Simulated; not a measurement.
The plutonium ion Pu17+, 77 electrons, occupied as [Xe] 4f14 5d9.

All-electron calculation, non-relativistic Kohn-Sham, PBE, spin-polarised, spherical densities, point nucleus; open shells are filled with parallel spins first (spin-orbit coupling, left out, can overturn this in heavy ions); relativity is left out, which matters for an element this heavy. Program: a radial shooting solver on a logarithmic mesh with Libxc functionals.

Energy parts (hartree):
total: -26928.6506
kinetic: 26923.9486
electron-nucleus: -62955.5663
Hartree: 9541.5394
exchange-correlation: -438.5724

Orbitals (lengths in bohr, moments of r in powers of bohr; <r^-3> diverges for s and p1/2; r(90%) holds 90 % of the orbital's charge):
| orbital | occ. | eigenvalue (hartree) | <r^-3> | <r^4> | r(90%) | <r> |
|---|---|---|---|---|---|---|
| 1s up | 1 | -3872.365 | - | 3.005e-07 | 0.0286 | 0.01608 |
| 1s down | 1 | -3872.364 | - | 3.005e-07 | 0.0286 | 0.01608 |
| 2s up | 1 | -684.3459 | - | 0.00004687 | 0.103 | 0.06726 |
| 2s down | 1 | -684.3352 | - | 0.00004687 | 0.103 | 0.06726 |
| 2p up | 3 | -662.9685 | 30090 | 0.00002901 | 0.0914 | 0.05670 |
| 2p down | 3 | -662.9602 | 30090 | 0.00002901 | 0.0914 | 0.05670 |
| 3s up | 1 | -182.4797 | - | 0.001496 | 0.243 | 0.1672 |
| 3s down | 1 | -182.4750 | - | 0.001496 | 0.243 | 0.1672 |
| 3p up | 3 | -171.9847 | 6846 | 0.001295 | 0.235 | 0.1584 |
| 3p down | 3 | -171.9801 | 6847 | 0.001295 | 0.235 | 0.1584 |
| 3d up | 5 | -152.3828 | 1249 | 0.0008224 | 0.211 | 0.1371 |
| 3d down | 5 | -152.3756 | 1249 | 0.0008224 | 0.211 | 0.1371 |
| 4s up | 1 | -55.16051 | - | 0.02829 | 0.504 | 0.3548 |
| 4s down | 1 | -55.15364 | - | 0.02828 | 0.504 | 0.3548 |
| 4p up | 3 | -50.27794 | 1793 | 0.02892 | 0.508 | 0.3537 |
| 4p down | 3 | -50.27037 | 1792 | 0.02891 | 0.508 | 0.3537 |
| 4d up | 5 | -41.16953 | 301.4 | 0.02960 | 0.513 | 0.3488 |
| 4d down | 5 | -41.16017 | 301.4 | 0.02958 | 0.513 | 0.3488 |
| 4f up | 7 | -28.53813 | 78.72 | 0.02884 | 0.512 | 0.3331 |
| 4f down | 7 | -28.52836 | 78.74 | 0.02879 | 0.512 | 0.3330 |
| 5s up | 1 | -20.63771 | - | 0.4320 | 0.993 | 0.7106 |
| 5s down | 1 | -20.59381 | - | 0.4321 | 0.994 | 0.7105 |
| 5p up | 3 | -18.66133 | 470.2 | 0.4982 | 1.03 | 0.7332 |
| 5p down | 3 | -18.61720 | 470.5 | 0.4986 | 1.03 | 0.7332 |
| 5d up | 5 | -15.13675 | 70.60 | 0.6852 | 1.12 | 0.7864 |
| 5d down | 4 | -15.09304 | 70.60 | 0.6868 | 1.12 | 0.7867 |

The highest occupied level is 5d down at -410.70 eV. The density falls to 0.001 e/bohr^3 at r = 1.88 bohr. Spin moment in Bohr magnetons: 1. Virial ratio -V/T = 2.00017. The spin density at the nucleus is -0.9162 e/bohr^3 (1s -0.0619, 2s -0.2543, 3s -0.2765, 4s 0.1599, 5s -0.4835).

The run behind this took 0.22 s (wall time) on one thread (processor not recorded).
